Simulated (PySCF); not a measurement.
Compound: C2H6PSi2 (doublet state).
Atom-mapped SMILES: `[C:1]#[C:2][SiH2:3][PH:4][SiH3:5]` (hydrogens: H6, H7 on Si3; H8 on P4; H9, H10, H11 on Si5)

Cartesian coordinates in Å at the GFN2-xTB level; atoms count from 1:
```xyz
11
C2H6PSi2 angstrom
C      2.3350   -0.9887   -1.6037
C      1.8441   -0.6249   -0.5630
Si     1.2963   -0.1536    1.1471
P     -0.6169    0.9993    0.8854
Si    -1.7989   -0.0168   -0.7213
H      0.9714   -1.3205    1.9733
H      2.2552    0.7384    1.8058
H     -0.1036    2.0092    0.0992
H     -2.8720    0.9153   -1.0674
H     -0.9776   -0.3286   -1.8875
H     -2.3276   -1.2264   -0.0940
```

Computed geometry: GFN2-xTB, gas phase. This method treats the open shell by occupation alone, without spin polarisation.

Take the most abundant isotopes and a rigid rotor. The values belong to one conformer with, in the numbering `[C:1]#[C:2][SiH2:3][PH:4][SiH3:5]`, C2–Si3–P4–Si5 40°.

Question: Give the principal moments of inertia and the rotational constants in cm⁻¹.

Answer: Ia = 158.77, Ib = 310.76, Ic = 433.82 u·Å²; 505379 MHz·u·Å²/I gives 3183, 1626 and 1165 MHz, that is A = 0.10618, B = 0.05425, C = 0.03886 cm⁻¹.

Question: Classify the top.

Answer: An asymmetric top. Ray's parameter κ = (2B − A − C)/(A − C) = -0.543; −1 is the prolate and +1 the oblate limit.

Question: What does the inertial defect say?

Answer: Not planar: Δ = Ic − Ia − Ib = -35.71 u·Å². For a rigid frame Δ = −2 Σ m c², so Σ m c² = 17.85 u·Å² lies off the ab plane: 9.15 from hydrogen and 8.71 from heavier atoms. The atom farthest from that plane is 1.76 Å away.

Question: Give the other two planar moments, Paa and Pbb, and the rms extents of the mass along the axes.

Answer: Paa = Σ m a² = (Ib + Ic − Ia)/2 = 292.90 and Pbb = Σ m b² = (Ia + Ic − Ib)/2 = 140.91 u·Å². With the mass M = 116.97 u, the rms extents √(P/M) along a, b and c are 1.58, 1.10, 0.39 Å.

Question: Where do the levels up to J = 4 lie, in cm⁻¹?

Answer: Above 0(0,0):
J = 1: 1(0,1) 0.0931, 1(1,1) 0.1450, 1(1,0) 0.1604
J = 2: 2(0,2) 0.2764, 2(1,2) 0.3159, 2(1,1) 0.3620, 2(2,1) 0.5178, 2(2,0) 0.5208
J = 3: 3(0,3) 0.5446, 3(1,3) 0.5704, 3(1,2) 0.6624, 3(2,2) 0.7971, 3(2,1) 0.8112, 3(3,1) 1.0969, 3(3,0) 1.0973
J = 4: 4(0,4) 0.8924, 4(1,4) 0.9071, 4(1,3) 1.0585, 4(2,3) 1.1673, 4(2,2) 1.2059, 4(3,2) 1.4743, 4(3,1) 1.4768, 4(4,1) 1.8874, 4(4,0) 1.8874

Question: Estimate the classical rotational partition function at 10 K, 200 K and 500 K.

Answer: Point group C1, symmetry number σ = 1; q = (√π/σ)·√((kT/h)³/(ABC)), k/h = 20836.6 MHz/K: 2170 at 10 K, 194000 at 200 K, 768000 at 500 K.

For this open shell read J as N, the rotation without spin; fine and hyperfine splittings come on top. No frequency check. No vibrational averaging or centrifugal distortion is included, and the geometry carries the error of its method.

Cost: the run behind this (11 atoms in its input) took 48 s of wall time on one thread (processor not recorded).
